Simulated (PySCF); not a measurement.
# Spin states and ions at one geometry of [Ac(CO3)]+

PySCF 2.14.0, RKS BP86, Ac Stuttgart RSC 1997 with ECP60, O def2-SVP, C def2-SVP; non-relativistic Hamiltonian with scalar-relativistic core potentials where named; density fitting; no spin-orbit coupling; singlets restricted, open shells unrestricted. The geometry is relaxed for charge +1, singlet, vacuum:

```xyz
5

Ac    0.0000    0.0000   -0.2923
O     1.1242    0.0000    1.5887
O    -1.1242    0.0000    1.5887
C     0.0000    0.0000    2.4245
O     0.0000    0.0000    3.6147
```

Energies count from the relaxed state; an electron taken off or put on is at rest in vacuum. Charges and spins are Mulliken's.

Q: Order these states by energy, lowest first.
A. charge +1, triplet, vacuum
B. charge +2, doublet, vacuum
C. charge 0, doublet, vacuum
D. charge +1, singlet, vacuum

A: C (-6.21 eV), D (0.00 eV), A (3.55 eV), B (14.36 eV).

Q: How do charge and spin on the first atom follow?

A: 
```csv
state,spin squared,charge on Ac1 (e),spin on Ac1 (e),dipole about the centre of mass (D)
"charge +1, singlet, vacuum",0.00,1.43,0.00,10.51
"charge +1, triplet, vacuum",2.00,1.03,1.05,3.02
"charge +2, doublet, vacuum",0.75,1.87,0.04,3.46
"charge 0, doublet, vacuum",0.75,0.57,1.02,8.01
```

With an electron taken off (doublet) the charges change, summed by element, by Ac +0.45 e, O +0.44 e, C +0.11 e. The vertical ionisation energy is 14.36 eV, against −ε(HOMO) = 10.48 eV of the relaxed state. The level lies 3.9 eV too high, as is usual for semilocal functionals and global hybrids, which keep a self-interaction error.

With an electron put on (doublet) the charges change, summed by element, by Ac -0.85 e, O -0.13 e, C -0.02 e. The vertical electron affinity is 6.21 eV, against −ε(LUMO) = 8.17 eV of the relaxed state.

Open shells may have lower solutions than those found.

Timing: 5 timed runs behind this (inputs of 5 atoms) needed 5.7 to 59 s of wall time each (median 13 s), on 4 threads of Intel Xeon Platinum 8375C (Ice Lake). The hosts were shared with other jobs.
